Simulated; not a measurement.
**Energy profile**

The step: CH₅Ga ([CH3][GaH2]) + HF + HF → GaH₂F ([F][GaH2]) + CH₄ + HF; bonds formed: Ga1–F6, C2–H7, H5–F8; bonds broken: Ga1–C2, H5–F6, H7–F8 (atoms numbered as in the saddle structure below).

```csv
atom,x (Å),y (Å),z (Å)
Ga1,-1.1805,-0.0483,-0.3697
C2,0.8947,0.1788,-0.7832
H3,-1.6464,-1.2638,-1.2233
H4,-1.8581,1.3323,-0.1174
H5,-0.2466,-0.4464,1.8309
F6,-1.1654,-0.8315,1.5048
H7,0.7879,0.2115,0.6440
F8,0.8661,0.1248,1.7730
H9,0.5114,0.6590,-1.6951
H10,1.3318,-0.7782,-1.0645
H11,1.7050,0.8620,-0.4995
```

Electronic energies by CCSD(T) at an estimated basis limit (MP2 extrapolated from triple and quadruple zeta, plus CCSD(T) − MP2 in triple zeta), on PBE0-D4/def2-TZVP structures; CH7F2Ga, singlet; no counterpoise correction. Computed with an electronic-structure code (basis: def2-TZVPP and def2-QZVPP); correlated methods freeze the cores. Filled d shells of the heavier atoms are correlated. The def2 sets are not built for correlating such inner shells, so the correlated values are less sure here. Extrapolation: Hartree–Fock as exp(−7.88 √X), correlation as X^−2.97.

Give the profile in eV, counted from the separated reactants. (An estimate is asked for; the value comes from the calculation.)

Computed:
```csv
point,eV
"separated: CH5Ga (linked as [CH3][GaH2]; Ga1, C2, H3, H4, H9, H10, H11; singlet) + HF (H5, F6; singlet) + HF (H7, F8; singlet)",0.000
start structure,-0.651
saddle,-0.185
end structure,-1.663
"separated: GaH2F (linked as [F][GaH2]; Ga1, H3, H4, F6; singlet) + CH4 (C2, H7, H9, H10, H11; singlet) + HF (H5, F8; singlet)",-1.139
```
The saddle lies below the separated reactants: the barrier is submerged.

The T1 diagnostic stays at or below 0.015. The end structure is not quite a true minimum (one mode of 26i cm⁻¹).

For scale, one of the runs: CCSD(T)/def2-TZVPP, 239 basis functions, launched by `dft run in.yaml --threads 8 --pin off --events-out ev --progress --plain --max-ram 19148MiB`. The run took 94 s on 8 CPU threads of an Arm Neoverse V2 (shared host), with 4.9 GiB of host memory at its peak.
